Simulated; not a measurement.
Results of a calculation; reference values are marked as such.
The plutonium ion Pu73+, 21 electrons, occupied as [Ar] 3d3.

Code: a radial shooting solver on a logarithmic mesh with Libxc functionals. Model: Dirac Kohn-Sham, relativistic LDA (MacDonald-Vosko exchange, VWN5 correlation), spin-unpolarised, spherical densities, finite nucleus; open shells fill j = l - 1/2 first; Fermi nuclear charge, rms radius 5.8948 fm.

Energy parts (hartree):
part                       energy
total                 -23463.7767
kinetic                30073.7823
electron-nucleus      -55863.3390
Hartree                 2517.8481
exchange-correlation    -192.0681

Orbitals (lengths in bohr, moments of r in powers of bohr; <r^-3> diverges for s and p1/2; r(max) is where P^2 peaks):
| orbital | occ. | eigenvalue (hartree) | r(max) | <r^-3> | <r^4> | <1/r> |
|---|---|---|---|---|---|---|
| 1s1/2 | 2 | -4662.684 | 0.007867 | - | 1.782e-07 | 126.5 |
| 2s1/2 | 2 | -1051.452 | 0.04712 | - | 0.00002320 | 32.35 |
| 2p1/2 | 2 | -1025.174 | 0.03340 | - | 0.00001312 | 32.28 |
| 2p3/2 | 4 | -869.3123 | 0.04247 | 38350 | 0.00002516 | 23.44 |
| 3s1/2 | 2 | -404.4830 | 0.1296 | - | 0.0006894 | 12.40 |
| 3p1/2 | 2 | -393.9783 | 0.1193 | - | 0.0005654 | 12.31 |
| 3p3/2 | 4 | -353.4046 | 0.1358 | 10930 | 0.0008707 | 9.911 |
| 3d3/2 | 3 | -339.0091 | 0.1028 | 1988 | 0.0005054 | 9.774 |
| 3d5/2 | 0 | -330.3806 | 0.1071 | 1517 | 0.0005715 | 9.298 |

The highest occupied level is 3d3/2 at -9224.9 eV. For comparison, the ionisation energy in NIST's Atomic Spectra Database is 9310 eV (theoretical). In exact Kohn-Sham theory the highest level is minus the ionisation energy; the functional's error, spin-orbit coupling or QED terms that a run lacks, the filling of open shells and the uncertainty of a tabulated value can all part the two.

Beside tabulated values, note that spin-unpolarised runs miss the spin-polarisation part of the exchange energy of open shells.

Timing: the run behind this took 0.06 s of wall time on one thread (processor not recorded).
